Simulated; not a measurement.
A set of 12 reactions (redistribution), with CCSD(T)/CBS values in kJ/mol:

```
                                                                                                              reaction      ΔE
                             `[GaH2][GeH2][TeH]` + `C#CC([SiH3])[SiH3]` → `C#[C][GeH2][GaH2]` + `[SiH3]C([SiH3])[TeH]`    54.9
                     `[SiH3][CH2][ZnH]` + `F[CH]([SiH3])[AlH][SiH3]` → `F[CH]([SiH3])[ZnH]` + `[SiH3][CH2][AlH][SiH3]`     2.8
                                       `[SiH3][CH2][ZnH]` + `O[SiH2]C(O)(F)F` → `O[SiH2][CH2][ZnH]` + `OC(F)(F)[SiH3]`   -11.3
                                     `[GeH3][CH2][GeH3]` + `BN(CC)[SiH2]Cl` → `B[N]([GeH3])CC` + `Cl[SiH2][CH2][GeH3]`    29.5
                   `C[O][Cd][CH3]` + `[OH][Mo]([F])([F])(=[S])[Cl]` → `[CH3][Cd][F]` + `C[O][Mo]([OH])([F])(=[S])[Cl]`   -70.2
                                         `[OH][SbH][SiH2][SeH]` + `NN[SiH3]` → `[SiH3]N[SiH2][SeH]` + `[NH2][SbH][OH]`  -218.5
                                                     `CC[SiH2][GaH2]` + `C[SiH](N)N` → `C[SiH](N)[GaH2]` + `CC[SiH2]N`    27.6
                              `[OH][SbH][SiH2][SeH]` + `O[SiH2]N[SiH3]` → `[OH][SbH][NH][SiH3]` + `O[SiH2][SiH2][SeH]`    93.6
                                       `BN([SiH2][SiH3])[Si](C)(C)C` + `BC=C` → `B[Si](C)(C)C` + `BN(C=C)[SiH2][SiH3]`   157.7
`CC1=CC(C)=[O+][Al-]([CH3])([F])[O]1` + `O[SiH](Cl)[GeH3]` → `CC1=CC(C)=[O+][Al-]([OH])([F])[O]1` + `C[SiH](Cl)[GeH3]`   -39.6
                                          `[OH][SbH][SiH2][SeH]` + `[SiH3]NP` → `P[SiH2][SeH]` + `[OH][SbH][NH][SiH3]`   -26.8
                                               `[GeH3][CH2][GeH3]` + `[F][AlH][F]` → `[F][AlH][GeH3]` + `F[CH2][GeH3]`   270.3
```

Program: an electronic-structure code. Geometries: PBE0-D4/def2-TZVP. ΔE: electronic, gas phase. CCSD(T)/CBS is the MP2 limit (def2-TZVPP, def2-QZVPP) plus CCSD(T) − MP2 in def2-TZVPP, frozen cores. This one scheme is used for every species. DFT in def2-TZVPP. B3LYP here is the variant with VWN-RPA as its local correlation; programs differ in this. Elements past krypton have def2 core potentials. For Cd, Ga, Ge, Mo, Sb, Se, Te outer-core shells are correlated without core-valence functions, which leaves a few kJ/mol of doubt a bond. Scalar relativity is left out up to krypton. Each species was taken in one conformer, which may not be the lowest.

(1) Give the mean, mean absolute and largest difference (level minus CCSD(T)/CBS, kJ/mol) for: PBE-D4, r2SCAN-D4, B3LYP-D4, ωB97M-V, PBE, B3LYP, HF/def2-TZVPP, MP2/def2-TZVPP, SCS-MP2/def2-TZVPP, CCSD/def2-TZVPP, CCSD(T)/def2-TZVPP, MP2/def2-QZVPP, HF/CBS(def2), CCSD/CBS(def2). (Estimate.)

The largest T1 diagnostic in the set is 0.025, for `C[O][Mo]([OH])([F])(=[S])[Cl]` (customary mark 0.02).

CCSD(T)/CBS is a level of theory with its own doubt, and the functionals carry their triple-zeta basis error, so these figures describe this set and don't rank the functionals.

Results:

(1) The program gave:
```
             level  mean  mean absolute  largest
            PBE-D4   0.6           12.2    -36.4
         r2SCAN-D4   1.1            5.7    -17.5
          B3LYP-D4   2.0            6.5    -21.2
           ωB97M-V   2.3            5.0    -13.4
               PBE  -0.1           13.8    -40.3
             B3LYP   0.9            9.1    -27.5
     HF/def2-TZVPP   1.3            6.9     21.2
    MP2/def2-TZVPP   1.6            3.8     18.8
SCS-MP2/def2-TZVPP   0.0            3.0     -9.3
   CCSD/def2-TZVPP   0.1            1.6      8.1
CCSD(T)/def2-TZVPP  -0.3            1.5      4.8
    MP2/def2-QZVPP   1.6            4.5     21.0
      HF/CBS(def2)   0.9            6.8     21.1
    CCSD/CBS(def2)   0.4            1.3      3.5
```

Wall times of runs on species here (4 to 24 atoms): PBE-D4/def2-TZVPP single point (43 runs), 1.4 to 13 s each on 2 to 4 threads, plus one NVIDIA H100 GPU for 7 of the runs; B3LYP-D4/def2-TZVPP single point (43 runs), 1.9 to 11 s each on 2 to 4 threads, plus one NVIDIA H100 GPU for 7 of the runs; B97M-V/def2-TZVPP single point (32 runs), 3.1 to 14 s each on 2 to 4 threads, plus one NVIDIA H100 GPU for 6 of the runs; CCSD(T)/def2-QZVPP single point, 11 s on one NVIDIA H100 GPU, with 2 threads; PBE0-D4/def2-TZVP relaxation (43 runs), 9 s to 4.5 min each on 2 to 4 threads, plus one NVIDIA H100 GPU for 7 of the runs; PBE0-D4/def2-TZVP vibrational analysis (29 runs), 21 s to 4.7 min each on 2 to 4 threads, plus one NVIDIA H100 GPU for 3 of the runs. They ran on various AMD EPYC, Arm Neoverse and Intel Xeon processors (where recorded). Some hosts and some GPUs were shared, so the times are rough. The program was a development build.
